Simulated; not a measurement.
Start from `C=C(F)BS` and change one atom or group to get `C=C(F)[NH][AlH2]`.

PBE0-D4/def2-TZVP geometries, multiplicity 1. Each molecule was computed in one conformer, which needn't be the lowest.

| property | `C=C(F)BS` |
| --- | --- |
| LUMO energy (PBE/def2-TZVPP) / eV | -2.78 |
| HOMO energy (ωB97M-V/def2-TZVPP) / eV | -9.89 |
| HOMO–LUMO gap (PBE/def2-TZVPP) / eV | 3.82 |
| HOMO–LUMO gap (ωB97M-V/def2-TZVPP) / eV | 10.01 |
| HOMO–LUMO gap (PBE0/def2-TZVPP) / eV | 5.84 |
| LUMO energy (ωB97M-V/def2-TZVPP) / eV | 0.11 |

Give the same properties after the change, and the shifts. (Estimate.)

Computed: 
```json
{"property": "LUMO energy (PBE/def2-TZVPP) / eV", "`C=C(F)[NH][AlH2]`": "-2.01", "shift": "0.77"}
{"property": "HOMO energy (ωB97M-V/def2-TZVPP) / eV", "`C=C(F)[NH][AlH2]`": "-8.56", "shift": "1.33"}
{"property": "HOMO–LUMO gap (PBE/def2-TZVPP) / eV", "`C=C(F)[NH][AlH2]`": "3.31", "shift": "-0.51"}
{"property": "HOMO–LUMO gap (ωB97M-V/def2-TZVPP) / eV", "`C=C(F)[NH][AlH2]`": "8.90", "shift": "-1.11"}
{"property": "HOMO–LUMO gap (PBE0/def2-TZVPP) / eV", "`C=C(F)[NH][AlH2]`": "5.12", "shift": "-0.72"}
{"property": "LUMO energy (ωB97M-V/def2-TZVPP) / eV", "`C=C(F)[NH][AlH2]`": "0.34", "shift": "0.23"}
```

With PBE0 the HOMO rises by 1.36 eV and the LUMO rises by 0.65 eV, so the gap narrows by about 0.71 eV. PBE moves the HOMO by 1.30 eV and ωB97M-V by 1.33 eV.

Positive LUMOs are unbound, so they and the gaps depend on the basis.

Wall-clock times of runs on species here (9 to 10 atoms): PBE0-D4/def2-TZVPP single point (2 runs), 1.9 to 4.3 s each on 2 to 4 threads; wB97M-V/def2-TZVPP single point (2 runs), 7 to 17 s each on 2 to 4 threads; PBE0-D4/def2-TZVP relaxation (2 runs), 13 to 39 s each on 2 to 4 threads; PBE0-D4/def2-TZVP vibrational analysis, 2.9 min on 2 threads. They ran on Arm Neoverse V1 or Arm Neoverse V2. The hosts were shared with other jobs. The program was a development build.
